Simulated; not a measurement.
Program: an electronic-structure code.

The input (input.yaml):

```yaml
crystal:
  periodic: [false, false, false]
  atoms:
    - { symbol: In, position_ang: [-0.029049, -0.429721, -0.071705] }
    - { symbol: Cl, position_ang: [0.054443, -0.892288, 2.277429] }
    - { symbol: O, position_ang: [1.677122, -0.312848, -1.145257] }
    - { symbol: H, position_ang: [2.435949, -0.489881, -0.549544] }
    - { symbol: O, position_ang: [-1.808032, -0.222832, -1.004115] }
    - { symbol: H, position_ang: [-2.52423, -0.360219, -0.348594] }
    - { symbol: H, position_ang: [0.067469, 2.45671, 0.686017] }
    - { symbol: H, position_ang: [0.086828, 2.054179, 1.340469] }
basis:
  gaussian: { orbitals: def2-SVP }
hamiltonian:
  xc: blyp
  dispersion: d4
neb:
  order_check: false
  images: 7
  f_tol: 0.05
  max_iterations: 8
  final_atoms:
    - { symbol: In, position_ang: [0.59316604, 1.0362459, 0.59456628] }
    - { symbol: Cl, position_ang: [0.43469911, -0.38172936, 2.53680648] }
    - { symbol: O, position_ang: [0.91411383, -0.19931254, -1.06454577] }
    - { symbol: H, position_ang: [1.3725555, -1.0281352, -0.80307011] }
    - { symbol: O, position_ang: [-1.49953328, 0.27259334, -0.24780716] }
    - { symbol: H, position_ang: [-0.86013848, -0.21859642, -0.87057232] }
    - { symbol: H, position_ang: [0.78891774, 2.74292163, 0.64202247] }
    - { symbol: H, position_ang: [-1.78328046, -0.42088734, 0.39730013] }
  initial_path: idpp
  relax_end_points: true
```

Launched with:

```bash
$ dft run input.yaml --threads 2 --pin off --max-ram 3072MiB --backend cpu --events-out ev --progress --plain --runs-dir out
```

Q: What happens when this is run?

A: The program refused the input.

```
Error: invalid value for `basis.gaussian`: such a run doesn't read neb.relax_end_points; remove what it names
```

Time and hardware: the BLYP-D4/def2-SVP path search behind this (8 atoms in its input) lasted 0.03 s of wall time on 2 threads of Arm Neoverse V1. The host was shared, and the program was a development build.
